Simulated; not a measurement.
A geometry optimisation was started from the structure below. Be(Me) (intended: SMILES [Be][CH3]), all coordinates scaled by 1.25.

```xyz
5

Be    -1.4711    -0.8695    -1.1604
C      0.0799     0.0481     0.0641
H      0.8054    -0.8600     0.7750
H     -0.4082     0.9277     0.9842
H      0.9941     0.7537    -0.6629
```
Charge 0, spin multiplicity 2.

Task: Does this structure survive relaxation with frozen-core CCSD(T)/def2-TZVP, unrestricted, and what comes out?

Result: After 7 energy evaluations the energy has fallen by 72.3 kcal/mol and the intended bonds are there. Against the start: Newly counted as bonds: Be1–C2 (2.18 → 1.70 Å), C2–H3 (1.36 → 1.10 Å), C2–H4 (1.36 → 1.10 Å), C2–H5 (1.36 → 1.10 Å). The end point (C3v): minimum.

Final geometry:
```xyz
5

Be    -1.1410    -0.6727    -0.9001
C      0.0708     0.0417     0.0559
H      0.6367    -0.7133     0.6169
H     -0.3548     0.7429     0.7854
H      0.7884     0.6014    -0.5581
```

At the end point <S²> of the reference = 0.75. Frozen core orbitals: 1, fewer than the noble-gas cores hold. Bonds are judged by distance (1.2 times the sum of covalent radii, 1.32 for bridging hydrogen, 1.5 where pieces are held stiffly; atoms across a flat four-ring of two O, N, S or halogen bridges, and doubly bridged s-block atoms, are not joined).
